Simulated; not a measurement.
Coherent X-ray form factor from a spherical all-electron density. All-electron calculation, Dirac Kohn-Sham, BLYP, spin-unpolarised, spherical densities, point nucleus. Program: a radial shooting solver on a logarithmic mesh with Libxc functionals.

sin(theta)/lambda (1/angstrom)  f0 (electrons)
0.05                                    50.955
0.1                                     50.819
0.15                                    50.594
0.2                                     50.282
0.25                                    49.885
0.3                                     49.407
0.4                                     48.219
0.5                                     46.754
0.6                                     45.056
0.8                                     41.149
1                                       36.891
1.25                                    31.626
1.5                                     26.911
2                                       20.026

The species is in the configuration that NIST lists as its ground one. Which atom or ion scatters so?

Answer. The fermium ion Fm49+, [Kr] 4d10 4f5. Extrapolating in s^2 from the first two rows gives f0(0) = 51.0, near the electron count 51; among species with that count, the fall with angle is slower the higher Z, and the table is that of Z = 100; from so few rows the species is fixed only to a neighbour or two.

The calculation behind this needed 0.16 s (wall time) on one thread (processor not recorded).
